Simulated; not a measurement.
Correlation energies from several functionals, in hartree. Species: Rb4+ [Ar] 3d10 4s2 4p3; Kr [Kr]; Ru3+ [Kr] 4d5; Lr2+ [Rn] 5f14 7s1. All-electron calculation, non-relativistic Kohn-Sham, PBE, spin-polarised, spherical densities, point nucleus. Program: a radial shooting solver on a logarithmic mesh with Libxc functionals. Every spin shell is full or empty, so the densities are truly spherical. Functionals are evaluated on that one density, not self-consistently.

functional,Rb4+,Kr,Ru3+,Lr2+
PW92,-3.1305,-3.2686,-3.9149,-11.006
PZ,-3.1246,-3.2668,-3.9063,-11.020
Wigner,-1.7029,-1.9084,-2.1029,-5.4796
Chachiyo,-3.0851,-3.2210,-3.8576,-10.897
PBE,-1.6466,-1.7639,-2.1351,-6.6309
LYP,-1.6388,-1.7493,-2.0491,-5.6501
P86,-1.8776,-2.0059,-2.4175,-7.4165
PW91,-1.7962,-1.9113,-2.3158,-7.0922
AM05,-2.8971,-3.0206,-3.6403,-10.431
OP (B88),-1.5782,-1.6891,-1.9855,-5.5729
TPSS,-1.6499,-1.7674,-2.1363,-6.6258
SCAN,-1.6505,-1.7592,-2.1212,-6.6987
r2SCAN,-1.6646,-1.7733,-2.1366,-6.7019
B95,-2.0137,-2.1117,-2.5956,-8.3099
Tao-Mo,-1.5760,-1.6852,-2.0545,-6.5138

Cost: 4 timed runs behind this needed 0.16 to 0.34 s of wall time each, on one thread (processor not recorded).
